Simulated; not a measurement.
Question: The rutherfordium ion Rf2+, configuration [Rn] 5f14 7s2 (the NIST ground configuration). All-electron calculation, Dirac Kohn-Sham, BLYP, spin-unpolarised, spherical densities, point nucleus. Program: a radial shooting solver on a logarithmic mesh with Libxc functionals.

Spin-orbit splittings of the eigenvalues, e(l+1/2) - e(l-1/2), with zeta = 2 splitting/(2l+1) and mean radii in bohr:

| shell | occ. | splitting (eV) | zeta (eV) | <r> j=l-1/2 | <r> j=l+1/2 |
|---|---|---|---|---|---|
| 2p | 6 | 7212 | 4808 | 0.03659 | 0.04863 |
| 3p | 6 | 1715 | 1143 | 0.1129 | 0.1344 |
| 3d | 10 | 317.4 | 127.0 | 0.1151 | 0.1211 |
| 4p | 6 | 473.6 | 315.8 | 0.2574 | 0.2977 |
| 4d | 10 | 81.65 | 32.66 | 0.2904 | 0.3016 |
| 4f | 14 | 23.20 | 6.628 | 0.2827 | 0.2880 |
| 5p | 6 | 127.1 | 84.71 | 0.5388 | 0.6224 |
| 5d | 10 | 18.48 | 7.391 | 0.6732 | 0.7009 |
| 5f | 14 | ? | ? | 0.9256 | 0.9544 |
| 6p | 6 | 20.82 | 13.88 | 1.255 | 1.518 |

Estimate the 5f splitting.

Answer: 2.994 eV (zeta = 0.8553 eV).

Timing: the calculation behind this took 0.25 s of wall time on one thread (processor not recorded).
